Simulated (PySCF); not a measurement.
Al(H)2(OH)(OMe2) (C₂H₉AlO₂), SMILES COC.[OH][AlH2] (of its parts, which are bonded in the computed structure), neutral, multiplicity 1. Atoms are numbered in the order given.

```xyz
14

Al    -0.8023     0.7304     0.7236
H     -0.3785     0.5009     2.2565
H     -2.2718     0.2813     0.2203
O     -0.0601     2.0793    -0.1230
H     -0.6068     2.6404    -0.6944
C      0.9039    -0.5338    -1.3998
O      0.3783    -0.6928    -0.0748
C      0.2979    -2.0391     0.3945
H      0.2607    -1.0585    -2.1393
H      0.9014     0.5579    -1.5789
H      1.9366    -0.9384    -1.4409
H      1.3037    -2.5083     0.3684
H     -0.4107    -2.6316    -0.2238
H     -0.0611    -1.9929     1.4401
```
Charge 0, spin multiplicity 1.

Coordinates come from a PBE-D3(BJ)/def2-SVP optimisation. The structure was generated by enumeration; whether it is a known compound was not checked.

Method: PySCF 2.14.0 with PBE-D3(BJ)/def2-SVP.

Frequencies are harmonic and unscaled.

Q: List the normal modes with their intensities. (The exact figures need the calculation; the answer reports its results.)

A: 
| mode | ν (cm⁻¹) | IR (km/mol) | moving atoms (share of kinetic energy) |
|---|---|---|---|
| 1 | 51 | 2.9 | H 30 %, C 29 %, O 26 %, Al 14 % |
| 2 | 74 | 1.2 | H 45 %, O 44 % |
| 3 | 168 | 22.3 | O 62 %, C 19 %, H 14 % |
| 4 | 205 | 13.0 | H 56 %, C 25 %, O 14 % |
| 5 | 212 | 6.2 | H 72 %, C 12 %, O 11 % |
| 6 | 258 | 4.3 | H 84 %, O 8 % |
| 7 | 297 | 12.9 | Al 43 %, C 27 %, H 19 %, O 12 % |
| 8 | 303 | 50.4 | H 83 %, O 8 % |
| 9 | 453 | 43.9 | H 34 %, O 30 %, C 26 %, Al 10 % |
| 10 | 465 | 33.1 | H 95 % |
| 11 | 507 | 74.3 | H 82 %, Al 11 % |
| 12 | 651 | 209.0 | H 76 %, O 16 %, Al 8 % |
| 13 | 699 | 263.1 | H 73 %, O 18 % |
| 14 | 739 | 143.5 | H 71 %, O 20 % |
| 15 | 797 | 178.4 | H 49 %, Al 31 %, O 20 % |
| 16 | 918 | 54.2 | C 53 %, O 26 %, H 21 % |
| 17 | 1080 | 54.3 | H 49 %, C 34 %, O 17 % |
| 18 | 1120 | 1.0 | H 81 %, C 18 % |
| 19 | 1150 | 76.0 | H 37 %, O 34 %, C 29 % |
| 20 | 1157 | 11.0 | H 69 %, C 19 %, O 12 % |
| 21 | 1233 | 1.4 | H 57 %, C 25 %, O 18 % |
| 22 | 1379 | 11.5 | H 90 % |
| 23 | 1402 | 0.9 | H 90 %, C 9 % |
| 24 | 1408 | 6.3 | H 96 % |
| 25 | 1413 | 19.6 | H 95 % |
| 26 | 1430 | 11.2 | H 96 % |
| 27 | 1442 | 5.0 | H 92 % |
| 28 | 1805 | 258.9 | H 96 % |
| 29 | 1848 | 181.4 | H 97 % |
| 30 | 2948 | 32.5 | H 98 % |
| 31 | 2954 | 44.3 | H 97 % |
| 32 | 3041 | 41.4 | H 90 %, C 10 % |
| 33 | 3047 | 0.3 | H 90 %, C 10 % |
| 34 | 3092 | 0.6 | H 90 %, C 10 % |
| 35 | 3097 | 5.8 | H 90 %, C 10 % |
| 36 | 3810 | 50.5 | H 94 % |
